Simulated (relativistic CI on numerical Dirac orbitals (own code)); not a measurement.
Method of calculation: Dirac-Coulomb-Breit CI, orbitals from a KLI potential per configuration, QED by a radiative potential, unscaled Slater integrals (own radial code, finite nucleus).

The strongest absorption lines from the ground level of an ion, among the configurations computed and to levels below about 1480 eV (vacuum wavelength in nm, gf): 1.4244 (0.0023), 1.4414 (0.01), 1.4655 (0.0025), 1.8604 (0.79), 1.8641 (1.4), 1.9154 (0.0082), 1.9423 (0.59), 2.0305 (0.17).

(1) Which ion is it?
A. Au56+
B. Pa68+
C. Lr80+
D. Pa66+

## Answers

(1) B. Pa68+ has 23 electrons and the ground level 3s2 3p6 3d5 2D_5/2; the strongest line goes to 3s2 3p5 3d6 2D°_5/2. The pattern of lines fixes the number of electrons, and along that sequence the line energies rise steadily with the charge (about as its square where n changes within one kind of shell, about linearly where n is kept but much faster in heavy ions where fine structure, which grows about as Z⁴, sets the gap, and irregularly where shells cross), which fixes Z. Configurations outside the model, such as inner-shell arrays, can give stronger lines. At this charge energies of transitions that change n are usually good to better than 1 %, and those within a shell (Δn = 0) to a few per cent.

LS names give the leading component of a level, which can be under half, so a name can repeat, a term be missing and a line seem to break the LS rules.

The calculation behind this took 1.8 s of wall time on one thread (processor not recorded).
